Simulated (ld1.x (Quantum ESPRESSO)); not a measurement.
**Configuration tests for Nb (TM)**

- Element: niobium (Nb)
- Generator: ld1.x (Quantum ESPRESSO) 7.5
- Type: norm-conserving Troullier–Martins (Kleinman–Bylander form)
- Functional: PBE
- Relativity: non-relativistic
- Frozen core: [Ar] 3d10
- Valence charge: 13
- Reference configuration: 4s2 4p6 4d4 5s1 5p0
- Partial waves: 4s (bound): rc 2.10 bohr; 4p (bound): rc 2.00 bohr; 4d (bound): rc 2.25 bohr
- Local potential: all-electron potential smoothed inside 1.70 bohr (lloc = -1)
- Core correction: Bessel-smoothed model core, default radius (core density twice the valence density)

Occupied shells without a wave of their own: 5s. They enter only through the test configuration that unscreens the potential, and ld1.x also counts them in the model core charge.

Energies are relative to the spin-unpolarised reference configuration 4s2 4p6 4d4 5s1 5p0; without spin polarisation the order of configurations can differ from experiment. The frozen-core shift is the all-electron ΔE with the core orbitals held at their reference shape minus the fully relaxed ΔE.

ld1.x takes every shell without a wave as core, so the model core holds the 5s electrons as well and exchange and correlation see them twice. This cancels in the reference configuration, but the file is broken for other ones, and its errors say nothing about a proper core correction.

```csv
valence configuration,charge,ΔE all-electron (eV),error AE − PS (meV),frozen-core shift (meV)
4s2 4p6 4d4 5s0 5p0,+1,6.306,-701,0.0
4s2 4p6 4d3 5s0 5p0,+2,20.554,-1184,+0.1
4s2 4p6 4d2 5s0 5p0,+3,45.622,-1738,+1.5
4s2 4p6 4d3 5s1 5p0,+1,7.291,-36,+0.1
4s2 4p5 4d4 5s1 5p0,+1,39.197,-7.5,+3.1
4s2 4p6 4d4 5s0 5p1,0,2.696,-496,0.0
4s2 4p6 4d3 5s2 5p0,0,0.020,+531,0.0
```

The potential misses its own reference levels by up to 0.4 eV.

The calculation behind this needed 4.3 s on one thread (processor not recorded).
